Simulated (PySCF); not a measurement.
Isomers of C2H4BN. Gas-phase values, no solvent. One relaxed conformer stands for each flexible species; it need not be the lowest. Strings in code marks are SMILES.

Computed with TPSSh-D3(BJ)/def2-TZVP // CAM-B3LYP-D3(BJ)/def2-TZVP in PySCF 2.14.0. Delta-SCF ions had no search for a lower state. 

```json
[
 {"species": "`BN=C=C`", "S1 oscillator strength": "0.000", "vertical ionisation energy (Delta-SCF) (eV)": "___"},
 {"species": "`[H]/N=C\\C=B`", "S1 oscillator strength": "0.000", "vertical ionisation energy (Delta-SCF) (eV)": "___"},
 {"species": "`N#CBC`", "S1 oscillator strength": "0.000", "vertical ionisation energy (Delta-SCF) (eV)": "11.59"},
 {"species": "`NC1=CB1`", "S1 oscillator strength": "___", "vertical ionisation energy (Delta-SCF) (eV)": "9.27"},
 {"species": "`CB=C=N`", "S1 oscillator strength": "0.000", "vertical ionisation energy (Delta-SCF) (eV)": "7.58"},
 {"species": "`[H]/N=C\\B=C`", "S1 oscillator strength": "0.000", "vertical ionisation energy (Delta-SCF) (eV)": "9.02"},
 {"species": "`C=CB=N`", "S1 oscillator strength": "___", "vertical ionisation energy (Delta-SCF) (eV)": "___"},
 {"species": "`BC#CN`", "S1 oscillator strength": "0.000", "vertical ionisation energy (Delta-SCF) (eV)": "9.12"},
 {"species": "`[H]/B=C/N=C`", "S1 oscillator strength": "0.000", "vertical ionisation energy (Delta-SCF) (eV)": "8.48"},
 {"species": "`BNC#C`", "S1 oscillator strength": "0.223", "vertical ionisation energy (Delta-SCF) (eV)": "9.43"},
 {"species": "`C(=C)N=B`", "S1 oscillator strength": "0.000", "vertical ionisation energy (Delta-SCF) (eV)": "8.91"}
]
```

Question: Some entries are withheld; supply them.

Answer: 
- `BN=C=C`, vertical ionisation energy (Delta-SCF) (eV): 9.04
- `[H]/N=C\C=B`, vertical ionisation energy (Delta-SCF) (eV): 9.00
- `NC1=CB1`, S1 oscillator strength: 0.000
- `C=CB=N`, S1 oscillator strength: 0.000
- `C=CB=N`, vertical ionisation energy (Delta-SCF) (eV): 9.66
